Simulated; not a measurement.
pyrazole cation (C₃H₄N₂), SMILES c1cc[nH]n1 (connectivity only; charge and spin as stated), charge +1, multiplicity 2.

The structure is a stationary point at ωB97X-D3(BJ)/def2-SVP. The multiplicity is an assumed one; other spin states were not compared.

Two levels are set side by side: PBE/def2-SVPD and PBE0/def2-SVPD. Energy differences of separate SCF runs at the same geometry; the states with an electron removed or added have multiplicity 3 and 1. Differences are taken from unrounded values.

```json
[
 {"quantity": "vertical ionisation energy (eV)", "PBE0": "16.96"},
 {"quantity": "vertical electron affinity (eV)", "PBE0": "8.98"}
]
```

Question: What does PBE give, and how far is it from PBE0? (Estimate from the structure and the level; the computed values follow.)

Answer: 
| quantity | PBE | PBE minus PBE0 |
|---|---|---|
| vertical ionisation energy (eV) | 16.96 | 0.01 |
| vertical electron affinity (eV) | 9.05 | 0.07 |

On these quantities the two levels nearly agree.
